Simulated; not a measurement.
`N[BH][GeH3]` + `NCS` → `NBC(N)S` + GeH₄  (formal exchange of groups at a B–Ge bond)

Isolated molecules relaxed with PBE0-D4/def2-TZVP; ΔE leaves out vibrations. CCSD(T)/CBS is the MP2 limit (def2-TZVPP, def2-QZVPP) plus CCSD(T) − MP2 in def2-TZVPP, frozen cores. Functionals use def2-TZVPP. B3LYP here is the variant with VWN-RPA as its local correlation; programs differ in this. HSE06 is defined as in plane-wave codes. For Ge outer-core shells are correlated without core-valence functions, which leaves a few kJ/mol of doubt a bond. Scalar relativity is left out up to krypton. Each species was taken in one conformer, which may not be the lowest.

`N[BH][GeH3]`:

```xyz
9

N    -1.637   -0.222   -0.055
B    -0.392   -0.381   -0.639
Ge    1.302    0.317    0.312
H    -1.783    0.227    0.834
H    -2.489   -0.547   -0.483
H    -0.333   -0.931   -1.701
H     2.304   -0.815    0.612
H     0.971    0.996    1.661
H     2.057    1.356   -0.541
```

`NCS`:

Cartesian coordinates in Å:
```
N 0.702 0.398 -0.803
C -0.495 -0.003 -0.102
S -0.322 -1.610 0.715
H 0.543 1.263 -1.306
H 1.466 0.551 -0.157
H -1.295 -0.148 -0.831
H -0.864 0.705 0.650
H 0.264 -1.156 1.834
```

`NBC(N)S`:

Cartesian coordinates in Å:
```
N -1.294 0.727 1.236
B -0.172 0.797 0.415
C 0.262 -0.428 -0.472
N 0.895 -0.063 -1.708
S 1.595 -1.174 0.582
H -1.550 1.462 1.871
H -1.897 -0.076 1.287
H 0.479 1.802 0.391
H -0.517 -1.196 -0.573
H 0.457 0.732 -2.148
H 0.961 -0.830 -2.362
H 0.781 -1.753 1.482
```

GeH₄:

Cartesian coordinates in Å:
```
Ge 0.000 0.000 0.000
H -1.148 -0.264 -0.982
H 0.918 -1.228 0.055
H -0.574 0.272 1.396
H 0.805 1.219 -0.469
```

**Question.** Is it downhill or uphill in electronic energy at CCSD(T)/CBS, and by how much? (Estimate.)

**Answer.** Computed: Nearly level: ΔE = -2.7 kJ/mol.

**Question.** What do these levels give: B3LYP-D4, HSE06-D4, CAM-B3LYP-D4, ωB97X-V, LC-ωPBE, CCSD(T)/def2-SVP? (Best estimate.)

**Answer.** Computed: B3LYP-D4 -8.7, HSE06-D4 -5.4, CAM-B3LYP-D4 -9.3, ωB97X-V -5.6, LC-ωPBE -2.3, CCSD(T)/def2-SVP -13.4 kJ/mol.

Largest T1 diagnostic among the species: 0.013.

The D4 term adds −5.7 kJ/mol with B3LYP and −3.3 kJ/mol with PBE0; it sums over pairs of atoms, weighted by their polarisabilities, and B3LYP, whose exchange is more repulsive, gets the larger term. From BLYP to BHLYP (50 % exact exchange), in def2-TZVPP and without D4, ΔE moves by −3.6 kJ/mol. At CCSD(T), def2-SVP lies −10.6 kJ/mol from the extrapolated value and def2-TZVPP −2.5 kJ/mol.

Wall times of runs on species here (5 to 12 atoms): CCSD(T)/def2-SVP single point (4 runs), 0.55 to 6 s each; LC-wPBE/def2-TZVPP single point (3 runs), 1.1 to 2.8 s each; B3LYP-D4/def2-TZVPP single point (4 runs), 0.95 to 4.9 s each; MP2/def2-QZVPP single point (3 runs), 7.5 to 23 s each; CCSD(T)/def2-TZVPP single point (4 runs), 2.8 s to 2.9 min each; PBE0-D4/def2-TZVP vibrational analysis (4 runs), 17 s to 2.5 min each. They ran on 2 to 4 threads of AMD EPYC 9R45 or Arm Neoverse V2 (where recorded). Some hosts were shared, and the program was a development build.
